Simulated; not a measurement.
Fe II, 25 electrons, occupied as [Ar] 3d5.75 4s1 5s0.25 (fractional occupations, a model configuration). Calculated with a radial shooting solver on a logarithmic mesh with Libxc functionals: Dirac Kohn-Sham, PBE, spin-unpolarised, spherical densities, finite nucleus; open shells fill j = l - 1/2 first; Fermi nuclear charge, rms radius 3.7377 fm.

Unscreened Slater integrals over Kohn-Sham orbitals (hartree). Large and small components are both included.

integral             value
F0(5s1/2,5s1/2)    0.13225
F0(5s1/2,4s1/2)    0.16724
G0(5s1/2,4s1/2)   0.010351
F0(5s1/2,3d5/2)    0.18001
G2(5s1/2,3d5/2)  0.0069867
F0(5s1/2,3d3/2)    0.18005
G2(5s1/2,3d3/2)  0.0069457
F0(4s1/2,4s1/2)    0.34182
F0(4s1/2,3d5/2)    0.42924
G2(4s1/2,3d5/2)   0.055921
F0(4s1/2,3d3/2)    0.42950
G2(4s1/2,3d3/2)   0.055393
F0(3d5/2,3d5/2)    0.85974
F2(3d5/2,3d5/2)    0.39147
F4(3d5/2,3d5/2)    0.24237
F0(3d5/2,3d3/2)    0.86178
F2(3d5/2,3d3/2)    0.39242
G2(3d5/2,3d3/2)    0.39213
G4(3d5/2,3d3/2)    0.24279
F0(3d3/2,3d3/2)    0.86383
F2(3d3/2,3d3/2)    0.39338

Time and hardware: the calculation behind this took 0.08 s of wall time on one thread (processor not recorded).
